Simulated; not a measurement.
Values are calculated unless marked as measured or tabulated.
Ionisation of Bh5+, [Rn] 5f14 6d2, to Bh6+, [Rn] 5f14 6d1, under several functionals. Scalar-relativistic Kohn-Sham, spin-polarised, spherical densities, finite nucleus; open shells are filled with parallel spins first (spin-orbit coupling, left out, can overturn this in heavy ions); a radial shooting solver on a logarithmic mesh with Libxc functionals.

| functional | E(Bh5+) (hartree) | Exc (hartree) | IE (eV) | -e(HOMO) (eV) | <r> HOMO (bohr) | IE error (eV) |
|---|---|---|---|---|---|---|
| PBEsol | -41465.4258 | -614.2515 | 61.354 | 55.214 | 1.744 | -0.746 |
| SCAN | -41480.8655 | -624.5762 | 61.633 | 55.492 | 1.740 | -0.467 |
| BP86 | -41478.2475 | -626.9012 | 61.380 | 55.241 | 1.743 | -0.720 |
| PBE | -41474.7305 | -623.4297 | 61.292 | 55.147 | 1.748 | -0.808 |
| LDA (Slater exchange, Perdew-Wang correlation) | -41455.0944 | -604.0510 | 61.637 | 55.455 | 1.746 | -0.463 |

NIST Atomic Spectra Database: 62.1 eV (semi-empirical). Closest: LDA (Slater exchange, Perdew-Wang correlation). The Delta-SCF values span 0.35 eV, the total energies 25.77 hartree. The highest occupied level is 6d. Open shells are spherical and high-spin; term and fine-structure splittings are not resolved. Spin-orbit splitting is averaged out at the scalar-relativistic level.

Timing: 10 timed runs behind this needed 0.32 to 0.47 s of wall time each (median 0.39 s), on one thread (processor not recorded).
